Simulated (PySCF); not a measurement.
This PySCF input asks for the NMR shieldings of SMILES CCN([SiH3])[SiH2]CCC#N, C$_{5}$H$_{14}$N$_{2}$Si$_{2}$; the geometry comes from GFN2-xTB.

```python
import basis_set_exchange as bse
import numpy as np
from pyscf import gto, dft
from pyscf.prop import nmr

atoms = """
C    -3.140319   -0.108390    0.497529
C    -1.846008    0.492488    1.030255
N    -0.719036    0.318498    0.129197
Si   -0.589022    1.481889   -1.162761
Si    0.035199   -1.244594    0.126692
C     1.862856   -1.070988   -0.360865
C     2.604556   -0.077957    0.538001
C     3.966373    0.080182    0.102023
N     5.041934    0.183934   -0.273565
H    -3.018143   -1.177628    0.342683
H    -3.949108    0.055384    1.205769
H    -3.405271    0.352310   -0.450584
H    -1.991976    1.561768    1.205583
H    -1.604839    0.025330    1.988735
H    -0.800662    2.788533   -0.535550
H     0.752706    1.368308   -1.723550
H    -1.585610    1.266363   -2.219679
H    -0.599176   -2.208218   -0.784700
H    -0.039441   -1.728321    1.511960
H     1.957867   -0.754572   -1.399069
H     2.343799   -2.046816   -0.292105
H     2.112387    0.898273    0.506258
H     2.606181   -0.428792    1.573698
"""
names = dict.fromkeys(["C", "N", "Si", "H"], "pcSseg-1")
basis = {el: gto.basis.parse(bse.get_basis(n, elements=[el], fmt="nwchem")) for el, n in names.items()}
mol = gto.M(atom=atoms, basis=basis, charge=0, verbose=0)
mf = dft.RKS(mol, xc="PBE0")
mf.grids.level = 2
mf.grids.alignment = dft.numint.BLKSIZE   # the property module wants whole blocks of grid points
mf.conv_tol = 1e-9
mf.kernel()

calc = nmr.RKS(mf)   # GIAO
C = mf.mo_coeff
Co = C[:, mf.mo_occ > 0]
resp = mf.gen_response(singlet=True, hermi=2)
def vind(x):   # induced exchange potential for any number of trial vectors
    d = np.einsum("pi,xij,qj->xpq", C, 2 * x.reshape(-1, C.shape[1], Co.shape[1]), Co, optimize=True)
    return np.einsum("xpq,pi,qj->xij", resp(d - d.transpose(0, 2, 1)), C, Co, optimize=True).ravel()
mo1, _ = nmr.rhf.solve_mo1(calc, with_cphf=vind)
sigma = calc.kernel(mo1)
for i, s in enumerate(sigma):   # ppm
    print("%2d %-2s %9.2f" % (i, mol.atom_pure_symbol(i), np.trace(s) / 3))
```

Task: What are the results?

Result: 
```
 0 C     167.69
 1 C     135.34
 2 N     246.39
 3 Si    402.46
 4 Si    369.74
 5 C     173.56
 6 C     174.67
 7 C      61.11
 8 N     -29.33
 9 H      30.58
10 H      30.70
11 H      30.32
12 H      28.62
13 H      28.57
14 H      27.20
15 H      27.12
16 H      26.84
17 H      26.62
18 H      27.18
19 H      30.25
20 H      30.82
21 H      29.39
22 H      29.69
```

These numbers come from an equivalent density-fitted implementation of the same equations, which agrees with the script to about 0.01 ppm for H and up to a few tenths of a ppm for heavy atoms, so last digits may differ.

Task: Turn these shieldings into chemical shifts. References, each an isolated molecule treated in the same way: $^{13}$C (σ = 186.93 ppm) and $^{29}$Si (σ = 349.16 ppm) and $^{1}$H (σ = 31.72 ppm) against TMS; $^{15}$N (σ = 267.73 ppm) vs NH3.

Result: Averaging equivalent atoms: C 7: 125.8; C 1: 51.6; C 0: 19.2; C 5: 13.4; C 6: 12.3; N 8: 297.1; N 2: 21.3; Si 4: -20.6; Si 3: -53.3; H 17/18: 4.82; H 14/15/16: 4.66; H 12/13: 3.12; H 21/22: 2.18; H 19/20: 1.19; H 9/10/11: 1.18 ppm. Experimental scales use liquid or dissolved standards, which lie at an offset from isolated NH3 (liquid NH3: subtract about 20 ppm). Unscaled 15N shifts of sp2 nitrogen come out 20 to 40 ppm too high even then.

Size and cost of the density-fitted run: 237 basis functions, 60 s wall time on 1 thread of an Arm Neoverse V1, shared host; peak memory 1 GiB.
